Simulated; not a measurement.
Ionisation ladder of chlorine, from Cl I to Cl V. Each ion is in the ground configuration listed by NIST, and IE = E(next ion) - E(this ion). Method: scalar-relativistic Kohn-Sham, PBE, spin-polarised, spherical densities, point nucleus; open shells are filled with parallel spins first; computed with a radial shooting solver on a logarithmic mesh with Libxc functionals.

[
 {"species": "Cl I", "configuration": "[Ne] 3s2 3p5", "E (hartree)": "-461.44137", "IE, Delta-SCF (eV)": "13.047", "-e(HOMO) (eV)": "8.119", "HOMO": "3p down", "<r> HOMO (bohr)": "1.86", "IE, NIST (eV)": "12.968", "kind": "exp.", "error (eV)": "+0.080"},
 {"species": "Cl II", "configuration": "[Ne] 3s2 3p4", "E (hartree)": "-460.96189", "IE, Delta-SCF (eV)": "23.628", "-e(HOMO) (eV)": "18.185", "HOMO": "3p down", "<r> HOMO (bohr)": "1.73", "IE, NIST (eV)": "23.814", "kind": "exp.", "error (eV)": "-0.186"},
 {"species": "Cl III", "configuration": "[Ne] 3s2 3p3", "E (hartree)": "-460.09360", "IE, Delta-SCF (eV)": "39.642", "-e(HOMO) (eV)": "33.089", "HOMO": "3p up", "<r> HOMO (bohr)": "1.59", "IE, NIST (eV)": "39.8", "kind": "semi-emp.", "error (eV)": "-0.158"},
 {"species": "Cl IV", "configuration": "[Ne] 3s2 3p2", "E (hartree)": "-458.63677", "IE, Delta-SCF (eV)": "53.303", "-e(HOMO) (eV)": "46.350", "HOMO": "3p up", "<r> HOMO (bohr)": "1.51", "IE, NIST (eV)": "53.2", "kind": "semi-emp.", "error (eV)": "+0.063"},
 {"species": "Cl V", "configuration": "[Ne] 3s2 3p1", "E (hartree)": "-456.67791", "IE, Delta-SCF (eV)": "67.542", "-e(HOMO) (eV)": "60.364", "HOMO": "3p up", "<r> HOMO (bohr)": "1.44", "IE, NIST (eV)": "67.7", "kind": "semi-emp.", "error (eV)": "-0.138"}
]

Reference values: NIST Atomic Spectra Database (exp. = measured, semi-emp. = semi-empirical, theory = theoretical value adopted there). Errors are taken from the NIST values before rounding. The ionisation energy per charge of the ion left behind rises most, in proportion, at Cl III ([Ne] 3s2 3p3), from 11.814 to 13.214 eV. Against the entries that are not theoretical the mean signed error is -0.1 % and the largest -0.8 %. Open shells are spherical and high-spin; term and fine-structure splittings are not resolved.

Time and hardware: 6 timed runs behind this took 0.08 to 3.3 s of wall time each (median 0.1 s), on one thread (processor not recorded).
